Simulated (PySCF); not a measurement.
C4ClF3N (doublet state).
Structure used (GFN2-xTB), in Å, numbered top down from 1:
```
atom  x, y, z in Å
N1     3.016    1.543    0.584
C2     2.134    0.869    0.314
C3     1.062    0.005   -0.029
Cl4    1.659   -1.541   -0.692
C5    -0.185    0.301    0.121
C6    -1.564   -0.165   -0.038
F7    -2.216   -0.214    1.129
F8    -1.619   -1.411   -0.559
F9    -2.273    0.619   -0.856
```

The hyperfine couplings belong to this conformer and change with its torsions.

As a line formula: `FC(F)(/[C]=C(\Cl)C#N)F` [radical].

Theory: PySCF, UKS B3LYP, pcH-1 on C Cl F N, non-relativistic, mean-field spin-orbit, GIAO. Isolated species at its GFN2-xTB geometry, gas phase. The geometry wasn't refined by DFT: couplings that depend on bond lengths, twists or pyramidal angles can differ widely from those at the functional's own minimum. No stability test was run, so a lower SCF solution isn't excluded.

Question: Match the computed a_iso(13C) values +285.6, +46.7, +10.5, +1.9 MHz with the sites C2; C3; C5; C6.

Answer: 
```csv
site,a_iso (MHz),ρ(0) (bohr⁻³),position,distance from C5 (Å),spin population,largest |T| (MHz)
C2,+46.7,+0.0416,2 bonds from C5,2.40,+0.03,3.8
C3,+10.5,+0.0094,1 bond from C5,1.29,-0.14,17.8
C5,+285.6,+0.2545,largest spin population,0.00,+0.99,143.5
C6,+1.9,+0.0017,1 bond from C5,1.46,-0.01,8.5
```

ρ(0) is the spin density at the nucleus and T the dipolar tensor; a_iso includes a spin–orbit part; entries for several nuclei are means. The Mulliken spin populations are largest on C5 (+0.99), C3 (-0.14) and Cl4 (+0.11). C5 is the only atom above +0.15.

Means are taken over nuclei equivalent by connectivity, which assumes that they swap fast. The three 19F nuclei of mean +38.6 MHz run from 5.0 to 105.3 MHz in the frozen geometry.

On Arm Neoverse V1, one thread, no GPU (shared host), this took 64 s of wall time (with the writing of density and orbital grids) and 0.80 GiB of memory at its peak.
